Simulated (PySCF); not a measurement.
**Do core-level shifts follow atomic charges?**

Species: C₄H₉F₃Si₂.
Numbering: `[F:1][C:2]([F:3])([F:4])[SiH2:5][SiH2:6][CH:7]1[CH2:8][CH2:9]1`

Geometry (PBE0-D3(BJ)/def2-SVP, Å), atoms numbered from 1 in this order:
```
atom  x, y, z in Å
F1     3.438   -0.286    1.863
C2     3.348    0.160    0.599
F3     3.293    1.502    0.659
F4     4.494   -0.162   -0.018
Si5    1.778   -0.564   -0.276
Si6   -0.112    0.197    0.884
C7    -1.667   -0.497    0.118
C8    -2.241    0.137   -1.127
C9    -2.963    0.277    0.173
H10    1.812   -0.083   -1.689
H11    1.927   -2.049   -0.252
H12   -0.143    1.690    0.775
H13    0.031   -0.181    2.324
H14   -1.769   -1.587    0.180
H15   -2.662   -0.528   -1.886
H16   -1.743    1.021   -1.539
H17   -3.885   -0.291    0.317
H18   -2.964    1.257    0.661
```

Binding energies: PySCF 2.14.0, delta-SCF UKS SCAN, pcX-2 on the ionised atom, pcseg-1 elsewhere, spin-free X2C. Charges: PBE0/pcSseg-1 ground-state density, for the ionised atom.

```csv
atom,environment,C 1s (eV),Mulliken (e),IAO (e),Hirshfeld (e),ESP (e)
C7,sp3 carbon bound to silicon,290.48,-0.542,-0.415,-0.134,-0.110
C8,three-membered-ring carbon,290.91,-0.215,-0.276,-0.083,-0.207
C2,CF3 carbon,297.18,+0.540,+0.568,+0.168,+0.531
```

Task: Give the correlation coefficient and slope of binding energy on charge for each scheme.

Result: IAO: r = 1.00, slope 7.0 eV per e; Hirshfeld: r = 1.00, slope 23.1 eV per e; ESP: r = 0.98, slope 9.2 eV per e; Mulliken: r = 0.97, slope 6.6 eV per e. On 3 points no scheme stands out.

Task: The point-charge model writes a binding energy as kq + V + constant, with V the potential of the other atoms' charges at the site. What does it give with the Hirshfeld charges?

Result: V = Σ 14.40 eV Å × q/r over all other atoms: +1.60 eV at C7, +0.88 eV at C8, -2.05 eV at C2. Fitting binding energy − V to q gives k = 35.1 eV per e and leaves an rms residual of 0.25 eV, against 0.30 eV for the fit on q alone. The model has no term for differences in relaxation between sites.

Geometry: PBE0-D3(BJ)/def2-SVP, one conformer, isolated molecule.

Of two timed runs behind this (inputs of 18 atoms), the shorter took 29 s of wall time and the longer 85 s, on one thread of Arm Neoverse V2. Among them: PBE0/pcSseg-1 NMR shielding, 29 s. The hosts were shared with other jobs.
